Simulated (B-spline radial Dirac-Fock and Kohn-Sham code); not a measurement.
**Rf³¹⁺: scattering cross sections and density moments**

System: rutherfordium as Rf³¹⁺ in the configuration [Xe] 4f14 5d5 (predicted ground configuration).

Level of theory: Dirac-Fock densities; a radial finite-basis atomic code.

| Item | Value |
| --- | --- |
| Sum of ⟨r⟩ | 19.01 bohr |
| Sum of ⟨r²⟩ | 7.983 bohr² |
| Sum of ⟨1/r⟩ | 962.02 per bohr |
| Langevin diamagnetic susceptibility | -6.32 × 10⁻⁶ cm³/mol |
| Lamb shielding (α²/3)Σ⟨1/r⟩ | 17080 ppm |

Coherent scattering is the Thomson cross section weighted by f₀², without anomalous dispersion; incoherent scattering is Klein-Nishina weighted by S. The Lamb formula is the non-relativistic shielding expression. Electron correlation is left out. A dash stands where the photon energy is too low for the impulse approximation behind that column.

```tsv
hν (keV)	coherent (b)	incoherent (b)	incoherent per electron (b)
1	3527	–	–
2	3472	–	–
5	3136	–	–
8.0478	2660	4.600	0.0630
10	2355	6.167	0.0845
17.4793	1481	11.50	0.158
200	41.02	25.82	0.354
500	7.843	20.11	0.276
```

Incoherent scattering overtakes coherent scattering between 200 and 500 keV.

Values without a named source are computed, but for edge energies of neutral atoms, which are taken from tables.
